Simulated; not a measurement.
`F[SiH2]O[SiH2]F` + H–F → `F[SiH2]F` + `O[SiH2]F` at 298.15 K and 1 bar (ligand exchange at the Si–O bond).

Calculated with an electronic-structure code (gas phase, PBE0-D4/def2-TZVP geometries, no zero-point term in ΔE). CBS: MP2 limit from def2 TZ/QZ plus the TZ coupled-cluster correction, frozen cores. This one scheme is used for every species. One conformer a species, not always the lowest.

```tsv
species	CCSD(T)/CBS energy (Eh)	H − E (kJ/mol)	S (J/(mol·K))
`F[SiH2]O[SiH2]F`	-855.55265	141.5	364.3
H–F	-100.39570	33.5	173.6
`F[SiH2]F`	-489.99391	72.2	262.5
`O[SiH2]F`	-465.96250	103.3	276.2
```

H − E and S are ideal-gas, rigid-rotor, harmonic terms from PBE0-D4/def2-TZVP, for one conformer and one mirror image of each species. 1 Eh = 2625.50 kJ/mol, R = 8.31446 J/(mol·K).

Question: By hand: ΔE, ΔH, ΔS and ΔG.

Answer: ΔE = (-489.99391) + (-465.96250) − (-855.55265) − (-100.39570) = -0.00806 Eh = -21.2 kJ/mol. Δ(H − E) = 72.2 + 103.3 − 141.5 − 33.5 = 0.5, so ΔH = -20.7 kJ/mol. ΔS = 262.5 + 276.2 − 364.3 − 173.6 = 0.8 J/(mol·K). ΔG = -20.7 − 298.15 × (0.8)/1000 = -20.9 kJ/mol.

Question: By hand: the equilibrium constant, and the temperature at which ΔG would vanish if ΔH and ΔS stayed fixed.

Answer: log₁₀ K = −ΔG/(RT ln 10) = 3.7. ΔH and −TΔS have one sign here, so there is no such temperature. One of them is within its doubt of zero, so this could turn.

The number of gas molecules stays the same, so ΔS is small and ΔH decides. A doubt of 5 kJ/mol in ΔE shifts log₁₀ K by 0.9 here. Other conformers and mirror images would add mixing entropy, several J/(mol·K) or more a flexible species. Modes under 60 cm⁻¹, often nearly free rotors, make the harmonic entropy too high. These are equilibria of isolated gas molecules and say nothing of rates. Largest T1 diagnostic: 0.012 (customary marks: 0.02 for closed shells, 0.045 for open ones).

Wall times of runs on species here (2 to 9 atoms): PBE0-D4/def2-TZVP relaxation (4 runs), 0.76 to 38 s each; PBE0-D4/def2-TZVP vibrational analysis (4 runs), 1.2 s to 2.6 min each. They ran on 2 to 4 threads of Arm Neoverse V2 (where recorded). Some hosts were shared, so the times are rough. The program was a development build.
